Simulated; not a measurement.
Coupled-cluster diagnostics for AlMe2(OtBu) (C₆H₁₅AlO).

Geometry of the singlet (r2SCAN-D4/def2-SVP):

Cartesian coordinates in Å:
```
Al 0.417 -1.661 -0.376
C 0.491 -2.190 -2.256
H 0.607 -3.277 -2.399
H 1.341 -1.703 -2.767
H -0.413 -1.873 -2.803
C 0.809 -2.863 1.114
H -0.016 -2.876 1.848
H 1.702 -2.526 1.670
H 0.991 -3.904 0.800
O 0.007 -0.063 -0.019
C -0.328 1.263 0.285
C 0.172 2.165 -0.849
C -1.852 1.359 0.409
C 0.340 1.647 1.609
H -0.068 3.224 -0.657
H 1.264 2.070 -0.954
H -0.293 1.868 -1.802
H -2.329 1.056 -0.537
H -2.172 2.385 0.648
H -2.209 0.688 1.207
H 1.434 1.548 1.523
H -0.003 0.978 2.414
H 0.107 2.686 1.893
```

Correlated methods freeze 12 core orbitals.

(1) Estimate the CCSD(T) correlation energy, the shares of MP2 and (T), T1 and the reference's ⟨S²⟩ for: charge 0, singlet, own geometry in def2-SVP; and the rough time on 4 threads of Intel Xeon Platinum 8488C on a shared host.

Results:

(1) 
| state | basis | correlation (eV) | MP2 share (%) | (T) share (%) | T1 | ⟨S²⟩ (pure) | wall time |
| --- | --- | --- | --- | --- | --- | --- | --- |
| charge 0, singlet, own geometry | def2-SVP | -33.948 | 89.5 | 2.8 | 0.010 | 0.00 (0.00) | 72 s |
Customary marks for T1 are 0.02 (closed shells), 0.045 (open shells) and about 0.05 (3d metals). T1 stays under 0.02 throughout.
